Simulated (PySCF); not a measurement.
Species: C₈H₉ (doublet state).
Numbering: `[CH2:1][CH2:2][CH2:3][C:4]#[C:5][C:6]#[C:7][CH3:8]` (hydrogens: H9, H10 on C1; H11, H12 on C2; H13, H14 on C3; H15, H16, H17 on C8)

Structure used (GFN2-xTB), in Å, numbered top down from 1:
```xyz
17
C8H9 angstrom
C     -3.483   -1.927   -0.394
C     -2.087   -1.510   -0.241
C     -1.976    0.028    0.037
C     -0.600    0.420    0.198
C      0.573    0.679    0.324
C      1.879    1.014    0.484
C      3.041    1.306    0.633
C      4.428    1.655    0.818
H     -4.078   -2.165    0.467
H     -3.982   -1.821   -1.338
H     -1.615   -2.027    0.598
H     -1.516   -1.716   -1.150
H     -2.422    0.574   -0.798
H     -2.535    0.266    0.946
H      5.067    0.822    0.522
H      4.618    1.889    1.866
H      4.681    2.525    0.211
```

The hyperfine couplings belong to this conformer and change with its torsions.

The calculation used UKS B3LYP, pcH-1 on C H, non-relativistic, mean-field spin-orbit, GIAO in PySCF 2.14.0. Isolated species at its GFN2-xTB geometry (one conformer only). A GFN2-xTB geometry isn't a minimum of the functional, and hyperfine couplings can be far from their values at a DFT geometry. Stability of the SCF solution: not tested.

Principal values of hyperfine tensors in MHz (contact and dipolar terms together), for some of the nuclei:

```tsv
atom	isotope	A1	A2	A3
C3	13C	103.71	103.84	122.46
H9	1H	-100.76	-62.07	-22.56
H10	1H	-100.68	-62.03	-22.50
H12	1H	32.26	32.71	46.64
H11	1H	29.12	29.63	43.51
C2	13C	-33.44	-31.93	-28.98
C4	13C	7.67	8.72	12.19
H13	1H	-10.75	-7.17	2.94
```

(1) Split each tensor into its isotropic and traceless parts, and turn a_iso into mT with g = 2.0026.

(2) What spin density at the nucleus of H11 lies behind its contact coupling (g_N = 5.58569)?

(3) C1 (13C, g_N = 1.40482) isn't in the table. Its spin density at the nucleus is 0.08707 bohr⁻³. What is its contact coupling?

(4) In a single crystal, with the field along each principal axis of the tensor of H10 in turn, what first-order splitting does this nucleus give (isotropic g, quadrupole terms neglected)?

Answers

(1) a_iso is a third of the trace, T = A − a_iso, and a(mT) = a(MHz)/(g × 13.996).

```csv
atom,a_iso (MHz),a_iso (mT),T1,T2,T3
C3,110.00,3.925,-6.29,-6.16,12.45
H9,-61.80,-2.205,-38.96,-0.27,39.24
H10,-61.74,-2.203,-38.94,-0.30,39.24
H12,37.20,1.327,-4.94,-4.49,9.43
H11,34.09,1.216,-4.96,-4.46,9.42
C2,-31.45,-1.122,-1.99,-0.48,2.47
C4,9.53,0.340,-1.85,-0.81,2.66
H13,-4.99,-0.178,-5.76,-2.18,7.93
```

(2) a_FC = (2μ0/3) gₑ μB g_N μN ρ(0)/(2S·h) = 800.24 MHz × g_N × ρ(0)/(2S), with ρ in bohr⁻³. With a_FC = 34.09 MHz and 2S = 1, ρ(0) = 0.007626 bohr⁻³. In magnitude that is 2.4 % of the 1/π = 0.318 of a free hydrogen atom.

(3) By the same relation, a_FC = 97.9 MHz. Its full tensor has the principal values 17.14, 17.93, 258.56 MHz.

(4) 2 lines (I = 1/2), spaced by |A_i|/(g × 13.996): 3.59, 2.21, 0.80 mT along the axes of A1, A2 and A3.

The PySCF run behind this (17 atoms in its input) took 80 s (wall time) on one thread of Arm Neoverse V2, with a peak memory of 0.96 GiB. The host was shared with other jobs, which can slow a run.
